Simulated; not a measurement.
The numbers below are computed, except where a source is named.
Question: These are the eigenvalues of the occupied orbitals of an atom or ion with whole-number occupations (eV). Level of theory: Dirac Kohn-Sham, BP86, spin-unpolarised, spherical densities, finite nucleus; Fermi nuclear charge, rms radius of each element as measured or else 0.836 A^(1/3) + 0.57 fm (a radial shooting solver on a logarithmic mesh with Libxc functionals).

1s1/2: -142150.4
2s1/2: -27428.03
2p1/2: -26569.56
2p3/2: -20721.59
3s1/2: -7101.522
3p1/2: -6698.770
3p3/2: -5322.241
3d3/2: -4686.520
3d5/2: -4422.038
4s1/2: -1892.265
4p1/2: -1703.976
4p3/2: -1330.349
4d3/2: -1032.550
4d5/2: -966.2168
4f5/2: -573.8781
4f7/2: -555.4547
5s1/2: -433.5899
5p1/2: -355.6083
5p3/2: -258.8504
5d3/2: -144.5643
5d5/2: -130.2590
6s1/2: -59.5604
6p1/2: -36.4488
6p3/2: -21.8587
5f5/2: -6.0741
7s1/2: -4.2247
5f7/2: -4.1177

Which element is it, and in what charge state? The configuration may be excited. Open shells, if any, are shared by 2j + 1.

Answer: Z = 100, fermium, charge 0: Fm in [Rn] 5f12 7s2. The list shows which subshells hold electrons but not how many an open one holds; the 1s level, -5223.9 hartree, gives Z - s = 102.2 by -(Z - s)^2/2, which with screening and relativity narrows Z to a few neighbours, and the depths of the outer levels then fix element, charge and occupations together.

The calculation behind this took 0.3 s (wall time) on one thread (processor not recorded).
